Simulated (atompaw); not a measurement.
**Pseudopotential generation for No: PAW (atompaw), LDA (PW92), scalar-relativistic.**

* Element: No
* Generator: atompaw 4.2.0.5
* Type: PAW
* Functional: LDA (PW92)
* Relativity: scalar-relativistic
* Frozen core: [Xe] 4f14 5d10 5f13
* Valence charge: 11
* Reference configuration: 6s2 6p6 6d1 7s1 7p0 (charge +1)
* Partial waves: 6s (bound): rc 1.55 bohr; 7s (bound): rc 1.90 bohr; 6p (bound): rc 1.95 bohr; 7p (bound, empty): rc 2.40 bohr; 6d (bound): rc 2.40 bohr; 6d channel at 1.35 Ry: rc 2.40 bohr
* Local potential: ultrasoft scheme with l = 3 at -0.5 Ry, radius 2.35 bohr
* Core correction: smooth core density matched at 2.20 bohr
* Augmentation charge: gaussian compensation charge, radius 2.30 bohr; PAW radius 2.40 bohr; waves and projectors: custom rrkj gramschmidtortho

All-electron outer shells of the reference configuration (LDA (PW92), scalar-relativistic, ld1.x):

```csv
shell,level (eV),outermost node (bohr),outermost maximum (bohr)
6s,-75.87,0.64,1.09
6p,-36.34,0.73,1.33
5f,-18.05,0.36,0.78
7s,-11.11,1.42,2.82
6d,-7.73,0.87,2.06
7p,-5.80,1.86,3.96
```

(1) Estimate the cutoffs (Ry, on a coarse ladder) from which the occupation-weighted sum of valence levels, in a spherical-Bessel basis at the reference potential, stays within 10 and 1 mRy of its value at 400 Ry.

(2) What does a ghost test show?

(3) Is the overlap operator S = 1 + Σ q|β⟩⟨β| positive definite (Bessel basis up to 400 Ry)?

Answers

(1) 25 Ry and 40 Ry.

(2) No extra level below or beside the all-electron valence levels (s, p, d, f tested).

(3) Yes: its lowest eigenvalue is 0.08 (p channel).

Timing: the atompaw run behind this took 15 s of wall time on one thread (processor not recorded).
